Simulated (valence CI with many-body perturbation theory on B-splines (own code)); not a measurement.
Energy levels of Db CI

Method: valence CI with perturbative core correlation (CI+MBPT): three valence electrons over a frozen Dirac-Fock core [He], radial functions for each j: 11 s, 11 p, 10 d, 8 f, 5 g, 2 h, with the one-electron correlation potential Σ1, the two-electron term Σ2, the three-electron term Σ3, Breit, model QED; selected CI, second order for the rest, scaled by the run's own slope (own B-spline code, finite nucleus).

No measured spectrum was set against this ion. As an estimate, large intervals hold to a few tenths of a per cent, small ones and those within an open d or f shell to about a per cent.

Levels 91 to 135 of 195, with energies above the lowest level, (2s^2 2p1/2) J=1/2. "Leading %" is the weight of the configuration and term that name the level; weights of strongly mixed levels are sums over their largest components and can fall short, so below about 35 % the name and the second component can differ from the true leading terms, or belong to a minority configuration. In the jj column 3d3/2^4 stands for four electrons in 3d with j = 3/2. Lifetimes count E1, E2, E3, M1 and M2 decay at the calculated energies, and are blank where another channel may lead or the interval is too uncertain; long ones can be off by a factor of two.

```
No.  Configuration  Term    J  E (Ry)  Leading %                 Leading jj  Lifetime  Second component
 91         2s2p4f    ⁴F  7/2  2651.2         25     2s 2p1/2 4f7/2 (100 %)    673 as    25 % 2s2p4f ⁴D
 92         2s2p4f    ²G  9/2  2654.2         44     2s 2p1/2 4f7/2 (100 %)    676 as    31 % 2s2p4f ⁴G
 93         2s2p4f    ²F  7/2  2654.3         31     2s 2p1/2 4f7/2 (100 %)    672 as    30 % 2s2p4f ⁴D
 94         2s2p4f    ²D  5/2  2654.4         42     2s 2p1/2 4f7/2 (100 %)    670 as    26 % 2s2p4f ²F
 95          2p²4p   ²P°  3/2  2664.9         37       2p1/2^2 4p3/2 (98 %)   1.11 fs    18 % 2p²4p ⁴D°
 96          2p²4d    ²D  3/2  2666.7         44       2p1/2^2 4d3/2 (98 %)    982 as     31 % 2p²4d ⁴F
 97          2p²4d    ²D  5/2  2683.4         38       2p1/2^2 4d5/2 (98 %)    363 as     17 % 2p²4d ⁴D
 98          2p²4f   ²F°  5/2  2684.0         43       2p1/2^2 4f5/2 (98 %)    642 as    28 % 2p²4f ⁴G°
 99         2s2p3p    ⁴D  7/2  2687.9        100     2s 2p3/2 3p3/2 (100 %)   10.2 fs                  
100         2s2p3p    ²P  3/2  2689.3         55     2s 2p3/2 3p3/2 (100 %)    834 as    32 % 2s2p3p ⁴S
101          2p²4f   ²F°  7/2  2691.5         39       2p1/2^2 4f7/2 (98 %)    670 as    17 % 2p²4f ²G°
102         2s2p3p    ⁴P  5/2  2691.6         53     2s 2p3/2 3p3/2 (100 %)    937 as    42 % 2s2p3p ²D
103         2s2p3p    ²S  1/2  2692.3         47     2s 2p3/2 3p3/2 (100 %)    508 as    39 % 2s2p3p ²P
104         2s2p3d   ⁴D°  5/2  2695.9         43     2s 2p3/2 3d3/2 (100 %)    122 as   23 % 2s2p3d ²D°
105         2s2p3d   ²F°  7/2  2696.6         49     2s 2p3/2 3d3/2 (100 %)    126 as   42 % 2s2p3d ⁴F°
106         2s2p3d   ⁴D°  3/2  2696.8         43     2s 2p3/2 3d3/2 (100 %)    113 as   39 % 2s2p3d ⁴P°
107         2s2p3d   ⁴P°  1/2  2697.8         81     2s 2p3/2 3d3/2 (100 %)    125 as   17 % 2s2p3d ⁴D°
108         2s2p3p    ²D  5/2  2700.0         70     2s 2p3/2 3p3/2 (100 %)    682 as    17 % 2s2p3p ⁴D
109         2s2p3p    ²P  3/2  2702.4         56     2s 2p3/2 3p3/2 (100 %)    741 as    29 % 2s2p3p ²D
110         2s2p3p    ²S  1/2  2702.9         58     2s 2p3/2 3p3/2 (100 %)   1.60 fs    20 % 2s2p3p ²P
111         2s2p3d   ²D°  3/2  2707.2         61      2s 2p3/2 3d3/2 (99 %)    109 as   13 % 2s2p3d ⁴F°
112         2s2p3d   ²F°  5/2  2707.5         67     2s 2p3/2 3d3/2 (100 %)    118 as   16 % 2s2p3d ⁴F°
113         2s2p3d   ²P°  1/2  2708.8         72     2s 2p3/2 3d3/2 (100 %)    108 as   23 % 2s2p3d ⁴D°
114          2p²3p   ⁴D°  5/2  2723.5         50  2p1/2 2p3/2 3p3/2 (100 %)    571 as    36 % 2p²3p ⁴P°
115          2p²3p   ²P°  1/2  2723.8         38  2p1/2 2p3/2 3p3/2 (100 %)    587 as    29 % 2p²3p ⁴P°
116          2p²3p   ²D°  3/2  2724.1         52   2p1/2 2p3/2 3p3/2 (99 %)    624 as    20 % 2p²3p ²P°
117          2p²3p   ²F°  7/2  2724.1         66   2p1/2 2p3/2 3p3/2 (99 %)    616 as    34 % 2p²3p ⁴D°
118          2p²3p   ⁴S°  3/2  2727.5         36  2p1/2 2p3/2 3p3/2 (100 %)    563 as    29 % 2p²3p ²D°
119          2p²3p   ²D°  5/2  2727.8         67   2p1/2 2p3/2 3p3/2 (99 %)    584 as    14 % 2p²3p ²F°
120          2p²3d    ⁴F  5/2  2730.0         48  2p1/2 2p3/2 3d3/2 (100 %)    737 as     42 % 2p²3d ²F
121          2p²3d    ⁴F  3/2  2730.3         43  2p1/2 2p3/2 3d3/2 (100 %)    304 as     25 % 2p²3d ²P
122          2p²3d    ²G  7/2  2731.0         58  2p1/2 2p3/2 3d3/2 (100 %)   1.08 fs     25 % 2p²3d ²F
123          2p²3p   ²P°  1/2  2731.1         87   2p1/2 2p3/2 3p3/2 (99 %)    579 as     8 % 2p²3p ⁴D°
124          2p²3d    ⁴D  1/2  2731.4         75  2p1/2 2p3/2 3d3/2 (100 %)    414 as     16 % 2p²3d ²P
125         2s2p3d   ⁴F°  9/2  2732.3        100     2s 2p3/2 3d5/2 (100 %)    160 fs                  
126          2p²3d    ²D  5/2  2732.6         39  2p1/2 2p3/2 3d3/2 (100 %)   94.5 as     27 % 2p²3d ²F
127          2p²3d    ²D  3/2  2733.0         48  2p1/2 2p3/2 3d3/2 (100 %)   99.3 as     19 % 2p²3d ²P
128          2p²3d    ²P  1/2  2734.4         40  2p1/2 2p3/2 3d3/2 (100 %)   98.4 as     28 % 2p²3d ⁴P
129         2s2p3d   ²D°  5/2  2735.3         41      2s 2p3/2 3d5/2 (99 %)    166 as   33 % 2s2p3d ⁴P°
130         2s2p3d   ⁴D°  7/2  2735.6         57      2s 2p3/2 3d5/2 (99 %)    109 as   34 % 2s2p3d ²F°
131         2s2p3d   ²D°  3/2  2736.9         39      2s 2p3/2 3d5/2 (99 %)    169 as   34 % 2s2p3d ²P°
132         2s2p3d   ²P°  1/2  2739.1         80      2s 2p3/2 3d5/2 (98 %)    135 as   10 % 2s2p3d ⁴D°
133         2s2p3d   ²F°  7/2  2745.0         72     2s 2p3/2 3d5/2 (100 %)    388 as   15 % 2s2p3d ⁴F°
134         2s2p3d   ²D°  5/2  2746.7         62     2s 2p3/2 3d5/2 (100 %)   97.9 as   17 % 2s2p3d ²F°
135         2s2p3d   ²P°  3/2  2747.2         69     2s 2p3/2 3d5/2 (100 %)    140 as    9 % 2s2p3d ⁴D°
```

Run time: the calculation behind this took 70 s (wall time) on one thread of AMD EPYC 7R43 (Zen 3). The host was shared, so the time is rough.
